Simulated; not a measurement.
Spin states of PdS, started linear. Each multiplicity (1, 5) was relaxed separately, from its own r2SCANh/def2-TZVP with def2 ECPs geometry; that of the singlet:

```xyz
2

Pd     0.0047     0.0062    -1.0422
S     -0.0047    -0.0062     1.0422
```

Charge 0. Energies are electronic, without zero-point terms. Runs at multiplicity 3 are not shown (unconverged, doubtful or too high), so this orders the listed states alone. The multiplicity alone is fixed; the spatial state is the one that the search reached.

Results with frozen-core CCSD(T)/def2-TZVP with def2 ECPs (restricted for the singlet, unrestricted otherwise):

```json
[
 {"state": "singlet", "ΔE (kcal/mol)": "0.0", "<S²> of the reference": "0.00", "point group": "C∞v", "bonding": "same bonds", "Hessian": "minimum"},
 {"state": "quintet", "ΔE (kcal/mol)": "17.0", "<S²> of the reference": "6.03", "point group": "C∞v", "bonding": "same bonds", "Hessian": "minimum"}
]
```

- singlet: Bonds (Å): Pd1–S2 2.157.
- quintet: Bond lengths (Å): Pd1–S2 2.145.

Frozen orbitals beyond the core potentials: 5. Spin–orbit coupling is left out, which matters for heavy atoms.
singlet: The log notes that the restricted HF determinant, a minimum among restricted ones, is lowered by spin polarisation, as is common in HF with low-lying triplets, stretched bonds or diradicals.
singlet: A triplet lies lower and the symmetry allows degenerate orbitals, so this restricted singlet may rest on one determinant of a state that needs two.
quintet: The T1 diagnostic is 0.062, a warning sign for a single-reference method.
